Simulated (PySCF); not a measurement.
Gas-phase reaction: 4 BrF + 2 C₂F₅ = 4 CF₃Br + F₂

Method: PySCF energies plus ideal-gas RRHO corrections (1 bar). † marks an energy on the PBE0/def2-TZVP geometry and frequencies; other levels use their own. 6-31G* has spherical d functions here. Open shells (unrestricted): C₂F₅ (multiplicity 2); the rest are closed-shell singlets. B3LYP is the form with VWN-RPA correlation. Br: all electrons, no relativistic terms. C₂F₅: computed as isolated molecules; such fragments, hydroxides, amides, oligomers or adducts are transient or little studied in the gas.

PBE/def2-SVP gives ΔH°(298 K) = -635 kJ.

Problem. What do B3LYP/6-31G*, PBE0/def2-QZVP†, HF/6-31G* give?

Solution. B3LYP/6-31G*: -597 kJ; PBE0/def2-QZVP†: -556 kJ; HF/6-31G*: -502 kJ. For scale, ΔH°(298 K) is -635 kJ at this level, -587 kJ at ωB97M-V/def2-TZVP†, and runs from -674 to -452 kJ over the 18 levels computed († marks an energy on the PBE0/def2-TZVP geometry).
